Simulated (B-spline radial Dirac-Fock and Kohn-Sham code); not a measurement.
# How the binding energies of Po⁶¹⁺ add up

System: Po⁶¹⁺, [Ar] 3d5; nuclear rms radius 5.5628 fm (A = 209).

Model: relaxed Dirac-Fock hole states (ΔSCF) with Breit and QED corrections and a finite nucleus. Program: a B-spline atomic structure program. No correlation. Energies are counted from the vacuum level.

All terms are in eV, carry their sign (relaxation lowers the binding energy) and add up to the binding energy; ⟨r⟩ is the mean radius of the orbital in the initial state.

```csv
subshell,−ε (Koopmans),relaxation,Gaunt,retardation,QED,binding energy,⟨r⟩ (bohr)
1s,98046.9,-46.30,-387.97,36.61,-186.12,97463.1,0.016
2s,21260.3,-13.97,-45.92,3.37,-29.55,21174.2,0.064
2p1/2,20598.7,-17.72,-75.84,7.19,-1.35,20510.9,0.053
2p3/2,18111.8,-14.47,-49.85,10.95,-3.63,18054.8,0.062
3s,7984.2,-2.00,-10.74,0.96,-7.63,7964.8,0.161
3p1/2,7703.3,-2.50,-17.57,1.72,-0.66,7684.3,0.152
3p3/2,7081.8,-1.94,-11.64,2.82,-1.15,7069.9,0.166
3d,6623.8,-2.71,-6.70,1.12,0.19,6615.7,0.147
```

For the deepest level, K (1s), the Breit terms make up -0.361 % of the binding energy, QED -0.191 % and orbital relaxation -0.048 %.

Going to the tabulated ground configuration of the next ion removes an electron from M4,5 (3d), computed at 6615.7 eV. NIST lists 6557 ± 12 eV as the ionisation energy of this species (theoretical), -58.75 eV from the computed value. Where a p, d or f shell is open in either ion the computed value averages over both j values and all terms, while the table refers to the lowest levels; that difference holds spin-orbit splitting (largest in heavy or highly charged ions), term energies where several electrons share open shells, and correlation, and it can reach 10 % or more.
